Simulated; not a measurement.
Results of a calculation; reference values are marked as such.
Problem. The table gives one normalised radial function P(r) = r R(r) of Es4+ in [Xe] 4f14 5d10 5f10 6s1 6p6 (r in bohr). Code: a radial shooting solver on a logarithmic mesh with Libxc functionals. Model: scalar-relativistic Kohn-Sham, OLYP, spin-polarised, spherical densities, point nucleus; open shells are filled with parallel spins first (spin-orbit coupling, left out, can overturn this in heavy ions).

r         P
0.000689   0.0719
0.001078   0.0930
0.001701   0.1170
0.002684   0.1393
0.004201   0.1500
0.006629   0.1322
0.01046    0.0628
0.01637   -0.0639
0.02583   -0.1982
0.04075   -0.1792
0.06378    0.1007
0.1006     0.3042
0.1588    -0.1319
0.2485    -0.3770
0.3921     0.4424
0.6186     0.2347
0.9682    -0.9577
1.528     -0.8334
2.41      -0.1863
3.772     -0.0102
5.952     -0.0001

Which n and l does it have? It may be an empty orbital.

Solution. n = 6, l = 0: the number of nodes gives n - l - 1 = 5, the rise at small r (about r^(l+1), flatter next to the nucleus through relativity) gives l, and the extent must fit the shell. The curve is that of 6s down; the table hardly tells the two spins apart. 6s down (empty): eigenvalue -100.79 eV, 5 radial nodes at r = 0.0133, 0.0560, 0.144, 0.315, 0.672 bohr, <r> = 1.25 bohr, 90 % of the charge inside 1.77 bohr.

Run time: the run behind this took 0.41 s (wall time) on one thread of Arm Neoverse V2. The host was shared, so the time is rough.
